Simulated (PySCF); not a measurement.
Choosing a molecule for a target property.

Each SMILES stands for a single optimised conformer of the isolated species (atoms past krypton carry core potentials, spin–orbit coupling is left out); the electronic structure was computed with PySCF and density fitting.

The conformers computed, where there is a choice (atom-mapped SMILES and torsion angles):
- `[CH3:1][C:2](=[O:3])[O:4][C:5]([CH3:6])([CH3:7])[CH3:8]`: C1–C2–O4–C5 180°, C2–O4–C5–C6 62°
- `[F:1][CH2:2][C:3]([F:4])([F:5])[C:6]([F:7])([F:8])[F:9]`: F1–C2–C3–F4 59°, C2–C3–C6–F7 -60°

**Question.** Wanted: HOMO energy above -9.2 eV (CAM-B3LYP/def2-SVPD) and lowest singlet excitation below 6 eV (TDDFT CAM-B3LYP/def2-SVPD), at PBE0-D3(BJ)/def2-SVP geometries. Which candidate meets both?
A. `CC(=O)OC(C)(C)C`
B. `[F][W]([F])([F])([F])([F])[F]`
C. `[O]=[V]([Cl])([Cl])[Cl]`
D. `FCC(F)(F)C(F)(F)F`
E. `[O+]#[C-]->[Ni](<-[C-]#[O+])(<-[C-]#[O+])<-[C-]#[O+]`

**Answer.** E. Computed values:
```csv
species,HOMO energy,lowest singlet excitation
[F][W]([F])([F])([F])([F])[F],-14.50 eV,6.29 eV
FCC(F)(F)C(F)(F)F,-11.97 eV,9.49 eV
[O]=[V]([Cl])([Cl])[Cl],-11.05 eV,3.58 eV
CC(=O)OC(C)(C)C,-9.23 eV,5.83 eV
[O+]#[C-]->[Ni](<-[C-]#[O+])(<-[C-]#[O+])<-[C-]#[O+],-9.12 eV,4.67 eV
```

**Question.** Wanted: HOMO–LUMO gap above 10.5 eV (CAM-B3LYP/def2-SVPD) and static isotropic polarisability below 44 au (CAM-B3LYP/def2-SVPD), at PBE0-D3(BJ)/def2-SVP geometries. Which candidate meets both?
A. `[O+]#[C-]->[Ni](<-[C-]#[O+])(<-[C-]#[O+])<-[C-]#[O+]`
B. `FCC(F)(F)C(F)(F)F`
C. `[F][W]([F])([F])([F])([F])[F]`
D. `C(OC(C)(C)C)(=O)C`

**Answer.** B. Computed values:
| species | HOMO–LUMO gap | static isotropic polarisability |
| --- | --- | --- |
| [O+]#[C-]->[Ni](<-[C-]#[O+])(<-[C-]#[O+])<-[C-]#[O+] | 9.14 eV | 84.6 au |
| C(OC(C)(C)C)(=O)C | 10.39 eV | 80.1 au |
| [F][W]([F])([F])([F])([F])[F] | 10.66 eV | 46.4 au |
| FCC(F)(F)C(F)(F)F | 12.96 eV | 42.5 au |

Cost: 5 timed runs behind this (TDDFT CAM-B3LYP/def2-SVPD; inputs of 5 to 20 atoms) needed 21 s to 3 min of wall time each (median 93 s), on one thread (processor not recorded).
